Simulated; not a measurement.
Reaction (formal hydrolysis of a C–Si bond): `C#C[SiH2]CN` + H₂O → `C#CO` + `NC[SiH3]`

Calculated with an electronic-structure code (gas phase, PBE0-D4/def2-TZVP geometries, no zero-point term in ΔE). CCSD(T)/CBS adds triple-zeta CCSD(T) − MP2 to the extrapolated MP2 energy (def2 sets, frozen cores). This one scheme is used for every species. DFT in def2-TZVPP. One conformer a species, not always the lowest.

| level | ΔE (eV) |
| --- | --- |
| ωB97X-V | 1.31 |
| MP2/def2-TZVPP | 1.56 |

Question: What does CCSD(T)/CBS give? (An estimate is asked.)

Answer: the program gave: +1.53 eV. The listed levels differ from it by -0.22, 0.03 eV.

Largest T1 diagnostic among the species: 0.013.

In def2-TZVPP, CCSD(T) changes the Hartree–Fock value by +0.15 eV (the triples alone add +0.02 eV) and MP2 changes it by +0.24 eV. From PBE to PBE0 (25 % exact exchange), in def2-TZVPP and without D4, ΔE moves by +0.05 eV.

CCSD(T)/CBS has its own doubt, a few kJ/mol and more with outer-core shells, so smaller differences from it don't rank the levels.

Wall times of runs on species here (3 to 12 atoms): PBE0-D4/def2-TZVPP single point (4 runs), 0.2 to 1.9 s each; CCSD(T)/def2-TZVPP single point (4 runs), 0.3 to 43 s each. They ran on 2 to 4 threads of Arm Neoverse V2 or Intel Xeon 6975P-C (where recorded). Some hosts were shared with other jobs. The program was a development build.
